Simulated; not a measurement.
Values are calculated unless marked as measured or tabulated.
The tellurium ion Te3+, 49 electrons, occupied as [Kr] 4d10 5s2 6p1 (not the ground configuration). Code: a radial shooting solver on a logarithmic mesh with Libxc functionals. Model: scalar-relativistic Kohn-Sham, r2SCAN, spin-polarised, spherical densities, finite nucleus; open shells are filled with parallel spins first (spin-orbit coupling, left out, can overturn this in heavy ions); meta-GGA in the generalised Kohn-Sham scheme; Fermi nuclear charge, rms radius 4.7423 fm.

Normalised radial functions P(r) = r R(r), r in bohr:

```
   r/bohr * 4p down, o 6p up (the largest magnitude, 1.27, reaches the edge; | marks zero, & curves that meet)
 0.003255                             &
 0.004412                             &
 0.005979                             o*
 0.008103                             o*
  0.01098                             o *
  0.01488                             o  *
  0.02017                             |o  *
  0.02734                             |o    *
  0.03705                             |o      *
  0.05021                             | o       *
  0.06805                             | o       *
  0.09223                             |o     *
    0.126                            *o
   0.1708                   *       o |
   0.2314              *           o  |
   0.3136                   *       o |
   0.4251                             | o   *
   0.5761                             |   o                 *
   0.7807                             |  o                       *
    1.058                           o |                  *
    1.434                       o     |        *
    1.944                       o     | *
    2.634                             *o
     3.57                             *         o
    4.838                             *           o
    6.557                             *     o
    8.886                             *o
    12.04                             &
```

4p down: eigenvalue -153.80 eV, 2 radial nodes at r = 0.123, 0.384 bohr, <r> = 0.821 bohr, 90 % of the charge inside 1.20 bohr. 6p up: eigenvalue -15.862 eV, 4 radial nodes at r = 0.122, 0.369, 0.958, 2.56 bohr, <r> = 4.57 bohr, 90 % of the charge inside 6.33 bohr.

Cost: the run behind this took 0.39 s of wall time on one thread (processor not recorded).
